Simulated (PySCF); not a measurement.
A PySCF script (with the pyscf-properties extension) for the NMR shieldings of SMILES C/[C]([GeH3])=C/CF, C4H9FGe, on a GFN2-xTB geometry:

```python
import basis_set_exchange as bse
import numpy as np
from pyscf import gto, dft
from pyscf.prop import nmr

atoms = """
C    -1.819087    0.807599    0.147764
C    -0.442259    0.229333    0.042704
Ge   -0.381613   -1.647206   -0.552768
C     0.624084    0.958129    0.338905
C     2.040853    0.492844    0.279503
F     2.125194   -0.822345   -0.129054
H    -1.799777    1.844125    0.480196
H    -2.317559    0.754693   -0.820100
H    -2.411606    0.220730    0.849759
H     0.183819   -2.569565    0.472251
H    -1.813819   -2.050700   -0.773792
H     0.331678   -1.828876   -1.848222
H     0.534376    1.989858    0.662819
H     2.623906    1.083064   -0.437918
H     2.517397    0.546308    1.266040
"""
names = dict.fromkeys(["C", "Ge", "F", "H"], "pcSseg-1")
basis = {el: gto.basis.parse(bse.get_basis(n, elements=[el], fmt="nwchem")) for el, n in names.items()}
mol = gto.M(atom=atoms, basis=basis, charge=0, verbose=0)
mf = dft.RKS(mol, xc="PBE0")
mf.grids.level = 2
mf.grids.alignment = dft.numint.BLKSIZE   # the property module wants whole blocks of grid points
mf.conv_tol = 1e-9
mf.kernel()

calc = nmr.RKS(mf)   # GIAO
C = mf.mo_coeff
Co = C[:, mf.mo_occ > 0]
resp = mf.gen_response(singlet=True, hermi=2)
def vind(x):   # induced exchange potential for any number of trial vectors
    d = np.einsum("pi,xij,qj->xpq", C, 2 * x.reshape(-1, C.shape[1], Co.shape[1]), Co, optimize=True)
    return np.einsum("xpq,pi,qj->xij", resp(d - d.transpose(0, 2, 1)), C, Co, optimize=True).ravel()
mo1, _ = nmr.rhf.solve_mo1(calc, with_cphf=vind)
sigma = calc.kernel(mo1)
for i, s in enumerate(sigma):   # ppm
    w = np.linalg.eigvalsh((s + s.T) / 2)
    print("%2d %-2s iso %8.1f  s11 %8.1f  s22 %8.1f  s33 %8.1f" % (i, mol.atom_pure_symbol(i), w.mean(), *w))
```

Question: Give the expected output.

Answer: 
```
 0 C  iso    155.8  s11    138.2  s22    145.9  s33    183.2
 1 C  iso     48.5  s11    -56.4  s22     26.0  s33    175.9
 2 Ge iso   1561.4  s11   1448.5  s22   1559.7  s33   1676.0
 3 C  iso     47.2  s11    -62.5  s22     80.1  s33    124.1
 4 C  iso     97.9  s11     66.2  s22     78.5  s33    148.8
 5 F  iso    424.6  s11    379.0  s22    435.6  s33    459.2
 6 H  iso     29.7  s11     25.7  s22     28.1  s33     35.3
 7 H  iso     29.5  s11     25.2  s22     28.4  s33     34.9
 8 H  iso     29.5  s11     25.2  s22     28.4  s33     34.9
 9 H  iso     27.7  s11     20.8  s22     23.6  s33     38.6
10 H  iso     28.2  s11     21.3  s22     24.0  s33     39.4
11 H  iso     27.7  s11     20.7  s22     23.6  s33     38.6
12 H  iso     25.6  s11     24.0  s22     24.4  s33     28.3
13 H  iso     26.3  s11     22.1  s22     25.6  s33     31.3
14 H  iso     26.3  s11     22.1  s22     25.6  s33     31.3
```

These numbers come from an equivalent density-fitted implementation of the same equations, which agrees with the script to about 0.01 ppm for H and up to a few tenths of a ppm for heavy atoms, so last digits may differ.

Relativistic effects, spin–orbit coupling among them, are left out; they matter for Ge and for the light atoms bonded to it.

Size and cost of the density-fitted run: 171 basis functions, 23 s wall time on 1 thread of an Arm Neoverse V1, shared host; peak memory 0.86 GiB.
